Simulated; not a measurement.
Reaction (formal exchange of groups at a C–C bond): `C=CCCC` + `BB(C)F` → `C=CBB(C)F` + `CCC`

Computed with an electronic-structure code on PBE0-D4/def2-TZVP structures; ΔE is electronic, products minus reactants. CBS: MP2 limit from def2 TZ/QZ plus the TZ coupled-cluster correction, frozen cores. Functionals use def2-TZVPP. B3LYP here is the variant with VWN-RPA as its local correlation; programs differ in this. One conformer a species, not always the lowest.

| level | ΔE (kJ/mol) | difference from CCSD(T)/CBS |
| --- | --- | --- |
| PBE-D4 | -59.4 | -5.0 |
| r2SCAN-D4 | -57.9 | -3.5 |
| PBE0-D4 | -57.0 | -2.6 |
| B3LYP-D4 | -57.9 | -3.5 |
| ωB97X-V | -52.3 | 2.1 |
| ωB97M-V | -55.1 | -0.7 |
| B2PLYP | -58.2 | -3.8 |
| PBE | -60.7 | -6.3 |
| r2SCAN | -58.3 | -3.9 |
| PBE0 | -58.0 | -3.6 |
| B3LYP | -59.9 | -5.5 |
| HF/def2-TZVPP | -52.3 | 2.1 |
| MP2/def2-TZVPP | -54.8 | -0.4 |
| SCS-MP2/def2-TZVPP | -53.5 | 0.9 |
| CCSD/def2-TZVPP | -53.3 | 1.1 |
| CCSD(T)/def2-TZVPP | -54.7 | -0.3 |
| HF/def2-QZVPP | -52.0 | 2.4 |
| MP2/def2-QZVPP | -54.5 | -0.1 |
| SCS-MP2/def2-QZVPP | -53.4 | 1.0 |
| HF/CBS(def2) | -52.0 | 2.4 |
| MP2/CBS(def2) | -54.5 | -0.1 |
| CCSD/CBS(def2) | -53.0 | 1.4 |
| CCSD(T)/CBS | -54.4 | 0 |

Largest T1 diagnostic among the species: 0.012.

CCSD(T)/CBS has its own doubt, a few kJ/mol and more with outer-core shells, so smaller differences from it don't rank the levels.

Wall times of runs on species here (9 to 15 atoms): PBE-D4/def2-TZVPP single point (4 runs), 1.9 to 17 s each on 2 to 4 threads; PBE0-D4/def2-TZVP vibrational analysis (2 runs), 75 s to 1.7 min each on 2 threads. They ran on AMD EPYC 7B13 or Arm Neoverse V1 (where recorded). Some hosts were shared, and the program was a development build.
